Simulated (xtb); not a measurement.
Someone meant to run xtb with GFN2-xTB on F₂Y, doublet, geometry from GFN2-xTB (such geometries of metal compounds can be far from the true shape) (the multiplicity is a formal guess).

Here is a job for xtb.
```
$ xtb mol.xyz --gfn 2 --chrg 1 --uhf 1 --json

# file mol.xyz
3

Y      0.45016088     0.26732918     0.10553407
F     -1.35047617     0.49545990    -1.35079450
F     -0.60022097    -1.65388637     0.89348020
```

What the program printed (banner, timings and long lists left out):

```
   ID    Z sym.   atoms
    1   39 Y      1
    2    9 F      2, 3

           -------------------------------------------------
          |                Calculation Setup                |
           -------------------------------------------------

           -------------------------------------------------
          |                 G F N 2 - x T B                 |
           -------------------------------------------------

          ...................................................
          :                      SETUP                      :
          :.................................................:
          :  # basis functions                  18          :
          :  # atomic orbitals                  17          :
          :  # shells                            7          :
          :  # electrons                        16          :
          :  max. iterations                   250          :
          :  Hamiltonian                  GFN2-xTB          :
          :  restarted?                      false          :
          :  GBSA solvation                  false          :
          :  PC potential                    false          :
          :  electronic temp.          300.0000000     K    :
          :  accuracy                    1.0000000          :
          :  -> integral cutoff          0.2500000E+02      :
          :  -> integral neglect         0.1000000E-07      :
          :  -> SCF convergence          0.1000000E-05 Eh   :
          :  -> wf. convergence          0.1000000E-03 e    :
          :  Broyden damping             0.4000000          :
          :  net charge                          1          :
          :  unpaired electrons                  1          :
          ...................................................

 iter      E             dE          RMSdq      gap      omega  full diag
   1     22.8541525  0.228542E+02  0.771E+01    5.20       0.0  T
   2     -8.3696602 -0.312238E+02  0.386E+01   54.87       1.0  T
   3     -8.6008910 -0.231231E+00  0.266E+01   31.73       1.0  T
   4     -8.6639647 -0.630736E-01  0.247E+01   27.79       1.0  T
   5     -8.5730266  0.909381E-01  0.322E+01   34.12       1.0  T
   6     30.1742086  0.387472E+02  0.926E+01    3.06       1.0  T
   7     29.6753675 -0.498841E+00  0.909E+01    3.36       1.0  T
   8    -10.2092029 -0.398846E+02  0.111E+01    1.68       1.0  T
   9    -10.0316543  0.177549E+00  0.113E+01    2.73       1.0  T
[...]
         :: total energy             -10.218051329090 Eh    ::
[...]
        12                         -0.6636555             -18.0590
        13                         -0.6629759             -18.0405
        14                         -0.6612068             -17.9924
        15                         -0.3531045              -9.6085
        16                         -0.1076136              -2.9283
        17                         -0.0204540              -0.5566
      -------------------------------------------------------------
                  HL-Gap            0.0551434 Eh            1.5005 eV
             Fermi-level           -0.7531582 Eh          -20.4945 eV

     #   Z          covCN         q      C6AA      α(0)
     1  39 Y        1.217     0.926   969.286   111.194
     2   9 F        0.608     0.037     9.091     3.557
     3   9 F        0.608     0.037     9.091     3.557

 Mol. C6AA /au·bohr⁶  :       1283.593660
 Mol. C8AA /au·bohr⁸  :     201305.143843
 Mol. α(0) /au        :        118.307134

Wiberg/Mayer (AO) data.
largest (>0.10) Wiberg bond orders for each atom

 ---------------------------------------------------------------------------
     #   Z sym  total        # sym  WBO       # sym  WBO       # sym  WBO
 ---------------------------------------------------------------------------
     1  39 Y    1.668 --     3 F    0.834     2 F    0.834
     2   9 F    1.392 --     1 Y    0.834     3 F    0.559
     3   9 F    1.392 --     1 Y    0.834     2 F    0.559
 ---------------------------------------------------------------------------

Topologies differ in total number of bonds
Writing topology from bond orders to xtbtopo.mol

molecular dipole:
                 x           y           z       tot (Debye)
 q only:        0.652       0.387       0.153
   full:        1.356       0.805       0.318       4.090
molecular quadrupole (traceless):
                xx          xy          yy          xz          yz          zz
 q only:        0.452       0.661      -0.041       0.491      -0.285      -0.411
  q+dip:        0.938       0.913      -0.257       0.160       0.599      -0.681
   full:        0.491      -0.219      -0.396      -1.222       2.125      -0.095

           -------------------------------------------------
          | TOTAL ENERGY              -10.218051329090 Eh   |
          | GRADIENT NORM               0.021011209586 Eh/α |
          | HOMO-LUMO GAP               1.500527805067 eV   |
           -------------------------------------------------

normal termination of xtb
```

### Question
Diagnose this run.

### Answer
The charge was typed as 1. The run ends without an error, but with the wrong result: -10.21805 Eh against -10.78865 Eh for the correct input (358.1 kcal/mol). Signs: gap 1.50 eV in place of 1.53 eV; gradient norm 0.021 Eh/bohr in place of 0.000 Eh/bohr. Mend: --chrg 0.
```diff
-$ xtb mol.xyz --gfn 2 --chrg 1 --uhf 1 --json
+$ xtb mol.xyz --gfn 2 --chrg 0 --uhf 1 --json
```
